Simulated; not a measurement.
The silicon ion Si2+, 12 electrons, occupied as [He] 2s2 2p5 3s2 4s1 (not the ground configuration).

Calculated with a radial shooting solver on a logarithmic mesh with Libxc functionals: scalar-relativistic Kohn-Sham, OLYP, spin-polarised, spherical densities, finite nucleus; open shells are filled with parallel spins first; Fermi nuclear charge, rms radius 3.1224 fm.

Energy parts (eV):
total: -7748.900
kinetic: 7770.650
electron-nucleus: -18015.284
Hartree: 3020.327
exchange-correlation: -524.592

Orbitals (lengths in bohr, moments of r in powers of bohr; r(max) is where P^2 peaks; r(90%) holds 90 % of the orbital's charge):
orbital  occ.  eigenvalue (eV)   r(max)  r(90%)      <r^4>
1s up       1        -1846.712  0.07264   0.199  0.0007194
1s down     1        -1845.065  0.07261   0.199  0.0007155
2s up       1        -189.8331   0.4468   0.858     0.2315
2s down     1        -186.3492   0.4482   0.863     0.2372
2p up       3        -147.1234   0.3774   0.845     0.2230
2p down     2        -143.0404   0.3801   0.854     0.2334
3s up       1         -36.7290    1.536    2.58      18.97
3s down     1         -36.4629    1.560    2.62      19.89
3p up       0         -27.5158    1.646    2.92      30.73
3p down     0         -27.3525    1.682    2.95      31.71
3d up       0         -15.4897    1.839    3.89      90.91
3d down     0         -15.4755    1.892    3.78      82.81
4s up       1         -13.1875    3.920    5.80      498.0
4f up       0          -5.7214    4.665    8.46       2085

The highest occupied level is 4s up at -13.188 eV. The configuration is held as typed, so some empty levels lie below it. The spin density at the nucleus is 1.642 e/bohr^3 (1s -1.493, 2s 1.054, 3s 0.373, 4s 1.708). The density falls to 0.001 e/bohr^3 at r = 4.70 bohr. Spin moment in Bohr magnetons: 2.

Run time: the run behind this took 0.13 s (wall time) on one thread (processor not recorded).
